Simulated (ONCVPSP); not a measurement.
nitrogen: ONCV pseudisation with PBEsol, scalar-relativistic reference atom.

The input file (ONCVPSP 4.0.1):

```
# ATOM AND REFERENCE CONFIGURATION
# atsym  z   nc   nv     iexc    psfile
  N 7.00    1    2  -116133      upf
#
#   n    l    f
    1    0    2.00
    2    0    2.00
    2    1    3.00
#
# PSEUDOPOTENTIAL AND OPTIMIZATION
# lmax
    1
#
#   l,   rc,      ep,       ncon, nbas, qcut
    0    0.70    0.00    3    6   10.20
    1    2.35    0.00    4    8    5.50
#
# LOCAL POTENTIAL
# lloc, lpopt,  rc(5),   dvloc0
    4    5    0.65    0.00
#
# VANDERBILT-KLEINMAN-BYLANDER PROJECTORs
# l, nproj, debl
    0    3    1.80
    1    2    1.40
#
# MODEL CORE CHARGE
# icmod, fcfact, rcfact
    1    0.50    0.00
#
# LOG DERIVATIVE ANALYSIS
# epsh1, epsh2, depsh
   -2.00    5.00    0.02
#
# OUTPUT GRID
# rlmax, drl
    6.00    0.01
#
# TEST CONFIGURATIONS
# ncnf
    4
# nvcnf
#   n    l    f
    2
    2    0    2.00
    2    1    2.00
#
    2
    2    0    2.00
    2    1    1.00
#
    2
    2    0    2.00
    2    1    0.00
#
    2
    2    0    1.00
    2    1    0.00
#
```

Command:

```bash
oncvpsp.x < N.dat > N.out
```

Resulting log (shortened: citation, most of the input echo, consistency checks and plot data are left out):

```
ONCVPSP  (Optimized Norm-Conservinng Vanderbilt PSeudopotential)
scalar-relativistic version 4.0.1

#   n    l    f        energy (Ha)
    1    0    2.00    -1.4078261E+01
    2    0    2.00    -6.7823740E-01
    2    1    3.00    -2.5857614E-01

Reference configufation results
  iterations    23
  all-electron total energy (Ha)   -5.42417131D+01

Begin loop to  construct optimized pseudo wave functions
and semi-local pseudopoentials for all angular momenta

   Wellstate for l =  0  n =  3
     eigenvalue =   1.1218
     asymptotic potential =   1.6218
     half-point radius =  2.5049

   Wellstate for l =  0  n =  4
     eigenvalue =   2.9218
     asymptotic potential =   3.4218
     half-point radius =  2.7317

Calculating optimized projector #   1

 for l=   0

    Fraction of norm inside rc  0.113034
    Optimizing pswf for qcut=  10.23 a_B^-1,  ecut=  52.29 Ha
    Residual kinetic energy error=  3.82D-04 Ha

    Energy error per electron        Cutoff
         Ha          eV             Ha
         0.01000     0.27211       19.35
         0.00100     0.02721       29.60
         0.00010     0.00272      180.07

Calculating optimized projector #   2

 for l=   0

    Fraction of norm inside rc  0.049814
    Optimizing pswf for qcut=  10.23 a_B^-1,  ecut=  52.29 Ha
    Residual kinetic energy error=  1.03D-03 Ha

    Energy error per electron        Cutoff
         Ha          eV             Ha
         0.01000     0.27211       25.12
         0.00100     0.02721       53.19
         0.00010     0.00272      260.93
         0.00001     0.00027      446.26

Calculating optimized projector #   3

 for l=   0

    Fraction of norm inside rc  0.038465
    Optimizing pswf for qcut=  10.23 a_B^-1,  ecut=  52.29 Ha
    Residual kinetic energy error=  3.14D-03 Ha

    Energy error per electron        Cutoff
         Ha          eV             Ha
         0.01000     0.27211       36.19
         0.00100     0.02721       71.79
         0.00010     0.00272      379.39

   Wellstate for l =  1  n =  4
     eigenvalue =   1.1414
     asymptotic potential =   1.6414
     half-point radius =  4.8280

Calculating optimized projector #   1

 for l=   1

    Fraction of norm inside rc  0.863332
    Optimizing pswf for qcut=   5.50 a_B^-1,  ecut=  15.15 Ha
    Residual kinetic energy error=  8.77D-06 Ha

    Energy error per electron        Cutoff
         Ha          eV             Ha
         0.01000     0.27211        8.92
         0.00100     0.02721       11.38
         0.00010     0.00272       13.30
         0.00001     0.00027       15.05

Calculating optimized projector #   2

 for l=   1

    Fraction of norm inside rc  0.227374
    Optimizing pswf for qcut=   5.50 a_B^-1,  ecut=  15.15 Ha
    Residual kinetic energy error=  1.25D-04 Ha

    Energy error per electron        Cutoff
         Ha          eV             Ha
         0.01000     0.27211       10.27
         0.00100     0.02721       12.96
         0.00010     0.00272       16.20
         0.00001     0.00027       43.77

Construct Vanderbilt / Kleinmman-Bylander projectors

B matrix Hermiticity error, ll=   0
   1   2    7.1672E-05
   1   3   -1.3659E-04
   2   3    4.8865E-05

  Orthonormal projector coefficients -2.6504E+02 -3.9181E+01  7.1468E+00

B matrix Hermiticity error, ll=   1
   1   2   -3.5480E-05

  Orthonormal projector coefficients -3.7137E+00 -9.7706E-01

Model core correction analysis
  based on d2Exc/dn_idn_j

d2excae - all-electron derivatives

   -5.074597D-02   -4.302026D-02
   -4.318515D-02   -4.002368D-02

d2excps - pseudofunction derivatives with no core correction

   -5.128000D-02   -4.409745D-02
   -4.426161D-02   -3.971617D-02

rms 2nd derivative error    8.214107E-04

Polynomial model core charge

d2excps - pseudofunction derivatives with core correction

   -4.998561D-02   -4.364938D-02
   -4.381302D-02   -3.952540D-02

rms 2nd derivative error    6.356929E-04

Pseudoatom total energy   -9.383491

Diagnostic tests using Vanderbilt-Kleinman-Bylander pseudopotentials
  1 or more projectors used as specified by nproj input data

   l    rcore       rmatch      e in        delta e   norm test  slope test

   0   0.7004018   0.7216675  -0.6782374  -0.0000929   0.9999595   1.0001842
   0   0.7004018   0.7216675   1.1217626  -0.0011931   1.0004417   1.0004417
   0   0.7004018   0.7216675   2.9217626  -0.0019047   1.0005585   1.0005585

   1   2.3590509   2.4306768  -0.2585761  -0.0000005   1.0000251   1.0000279
   1   2.3590509   2.4306768   1.1414239   0.0000071   1.0000419   1.0000419

 Testing for bound ghosts
   n   l    E NL Schr. Eq   E Basis Diag.   E Cutoff

       0                      -14.395363    377.87  WARNING - GHOST(-)
   1   0       -0.678330       -0.384707    377.87

   2   1       -0.258577       -0.258383     54.42

 Testing for highly-localized positive-energy ghosts
       l    <radius>/rc     E Basis Diag.   E Cutoff

       0        0.646325       28.125764    377.87  WARNING - GHOST(+)

Test configuration 0

   n   l     f        eae           eps        diff
   1   0  2.0000  -14.07826094
   2   0  2.0000   -0.67823740   -0.67833032   -9.29D-05
   2   1  3.0000   -0.25857614   -0.25857661   -4.64D-07

    Total energies and differences
      AE_ref= -5.42417131D+01  AE_tst= -5.42417131D+01  dif=  0.00D+00
      PS_ref= -9.38349102D+00  PS_tst= -9.38349102D+00  dif= -4.44D-14
      PSP excitation error=  4.44D-14

Test configuration 1

   n   l     f        eae           eps        diff
   1   0  2.0000  -14.70031204
   2   0  2.0000   -1.18720198   -1.18242256    4.78D-03
   2   1  2.0000   -0.75697434   -0.74358815    1.34D-02

    Total energies and differences
      AE_ref= -5.42417131D+01  AE_tst= -5.37448299D+01  dif=  4.97D-01
      PS_ref= -9.38349102D+00  PS_tst= -8.89158519D+00  dif=  4.92D-01
      PSP excitation error=  4.98D-03

Test configuration 2

   n   l     f        eae           eps        diff
   1   0  2.0000  -15.51414266
   2   0  2.0000   -1.79931263   -1.77456402    2.47D-02
   2   1  1.0000   -1.37310305   -1.31991279    5.32D-02

    Total energies and differences
      AE_ref= -5.42417131D+01  AE_tst= -5.26887532D+01  dif=  1.55D+00
      PS_ref= -9.38349102D+00  PS_tst= -7.86610493D+00  dif=  1.52D+00
      PSP excitation error=  3.56D-02

Test configuration 3

   n   l     f        eae           eps        diff
   1   0  2.0000  -16.50284249
   2   0  2.0000   -2.49361961   -2.42704400    6.66D-02

    Total energies and differences
      AE_ref= -5.42417131D+01  AE_tst= -5.09657752D+01  dif=  3.28D+00
      PS_ref= -9.38349102D+00  PS_tst= -6.23092071D+00  dif=  3.15D+00
      PSP excitation error=  1.23D-01

Test configuration 4

psatom: WARNING lschvkbb convergence error n,l,iter=   2   1   4
ea(ii),et,emin,emax -2.815682E-01 -3.097250E-01 -3.097250E-01 -3.097250E-01
run_config: WARNING for fully non-local PS atom, stg. 1
 WARNING no output for configuration 5
```

Note: ghosts flagged at negative energy: s at -391.7 eV; GHOST(+) flags only above 600 eV. A true bound ghost makes a file unfit for plane-wave use.

The run took about 1.8 s on one core of a shared server CPU.
